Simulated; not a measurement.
The flerovium ion Fl13+, configuration [Xe] 4f14 5d10 5f14 6s1 6p6 6d2 (not the ground configuration). Calculated with a radial shooting solver on a logarithmic mesh with Libxc functionals: scalar-relativistic Kohn-Sham, LDA (Slater exchange, Perdew-Wang correlation), spin-polarised, spherical densities, finite nucleus; open shells are filled with parallel spins first (spin-orbit coupling, left out, can overturn this in heavy ions); Fermi nuclear charge, rms radius 6.1 fm (estimated from 0.836 A^(1/3) + 0.57 fm).

Unscreened Slater integrals over Kohn-Sham orbitals (hartree). They are taken over the spin-up orbitals.

| integral | value |
|---|---|
| F0(6d,6d) | 0.73025 |
| F2(6d,6d) | 0.40217 |
| F4(6d,6d) | 0.27944 |
| F0(6d,6p) | 0.78748 |
| F2(6d,6p) | 0.41720 |
| G1(6d,6p) | 0.48781 |
| G3(6d,6p) | 0.31467 |
| F0(6d,5f) | 0.87706 |
| F2(6d,5f) | 0.30949 |
| F4(6d,5f) | 0.16548 |
| G1(6d,5f) | 0.10018 |
| G3(6d,5f) | 0.098063 |
| G5(6d,5f) | 0.082112 |
| F0(6d,6s) | 0.83116 |
| G2(6d,6s) | 0.25194 |
| F0(6p,6p) | 0.87038 |
| F2(6p,6p) | 0.48135 |
| F0(6p,5f) | 1.0091 |
| F2(6p,5f) | 0.41886 |
| G2(6p,5f) | 0.18630 |
| G4(6p,5f) | 0.15445 |
| F0(6p,6s) | 0.93962 |
| G1(6p,6s) | 0.55402 |
| F0(5f,5f) | 1.3670 |
| F2(5f,5f) | 0.70336 |
| F4(5f,5f) | 0.47267 |
| F6(5f,5f) | 0.35295 |
| F0(5f,6s) | 1.1532 |
| G3(5f,6s) | 0.29811 |
| F0(6s,6s) | 1.0422 |

Derived for the open shells (J is the average intra-shell exchange parameter used in DFT+U). 6d: Racah B = F2/49 - 5 F4/441 = 0.005039 hartree, C = 35 F4/441 = 0.02218 hartree, C/B = 4.40, F4/F2 = 0.695, J = (F2 + F4)/14 = 0.04869 hartree.

Cost: the calculation behind this took 0.45 s of wall time on one thread (processor not recorded).
